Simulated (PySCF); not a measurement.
Several compounds and their computed core spectra got separated.

Computed, not measured: delta-SCF UKS SCAN, pcX-2 on the ionised atom (unc-x2c-TZVPall on a metal), pcseg-1 elsewhere, spin-free X2C (PySCF). Geometries: PBE0-D3(BJ)/def2-SVP; isolated species, one conformer each.

Line lists (1s up to Mg, 2p3/2 beyond, nothing for Br or Ge; areas count atoms within a level, one atom standing for each set equivalent by bonding):
1. C 1s: 288.33 (area 1), 288.98 (area 2), 289.17 (area 1), 289.19 (area 2) eV; P 2p3/2: 137.99 eV; Cu 2p3/2: 937.81 eV
2. C 1s: 290.09 (area 2), 290.33 (area 2) eV
3. Si 2p3/2: 110.13 eV; Cl 2p3/2: 206.75 eV
4. C 1s: 290.04 (area 3), 290.63 (area 3), 294.26 (area 1) eV; N 1s: 404.91 eV; O 1s: 538.77 eV; Si 2p3/2: 106.55 eV

Structures:
A. SiEt3(NCO), `N([Si](CC)(CC)CC)=C=O`
B. Cu(PH3)Ph, `[PH3]->[Cu][c]1ccccc1`
C. SiBr2Cl2, `Cl[Si](Br)(Cl)Br`
D. Ge(vinyl)2H2, `C=[CH][GeH2][CH]=C`

Which list belongs to which compound?

- 1 = B: no other candidate has this set of levels. C 1s: 288.33 carbon bonded to 2 C and Cu, 288.98 carbon bonded to 2 C and H (×2), 289.17 carbon bonded to 2 C and H, 289.19 carbon bonded to 2 C and H (×2); P 2p3/2: 137.99 phosphorus bonded to Cu and 3 H; Cu 2p3/2: 937.81 copper bonded to C and P.
- 2 = D: no other candidate has this set of levels. C 1s: 290.09 carbon bonded to C, Ge and H (×2), 290.33 carbon bonded to C and 2 H (×2).
- 3 = C: no other candidate has this set of levels. Si 2p3/2: 110.13 silicon bonded to 2 Br and 2 Cl; Cl 2p3/2: 206.75 chlorine bonded to Si (×2).
- 4 = A: no other candidate has this set of levels. C 1s: 290.04 carbon bonded to C, Si and 2 H (×3), 290.63 carbon bonded to C and 3 H (×3), 294.26 carbon bonded to N and O; N 1s: 404.91 nitrogen bonded to C and Si; O 1s: 538.77 oxygen bonded to C; Si 2p3/2: 106.55 silicon bonded to 3 C and N.

The 2p values aren't plain energy differences: one relaxed spin-free 2p hole is combined with a matrix within the shell (ground-state 2p orbital-energy differences and spin–orbit coupling). 2p3/2, the mean of its two sublevels, lies a third of the splitting below the shell's mean and 2p1/2 two thirds above it; the statistical areas are 2:1. 1 of these hole states is spin-contaminated (⟨S²⟩ 0.87, against 0.75; counted from 0.85) and less certain.

Cost: 4 timed runs behind this (inputs of 5 to 25 atoms) took 9.9 s to 2.4 min of wall time each, on one thread of Arm Neoverse V2. The hosts were shared with other jobs.
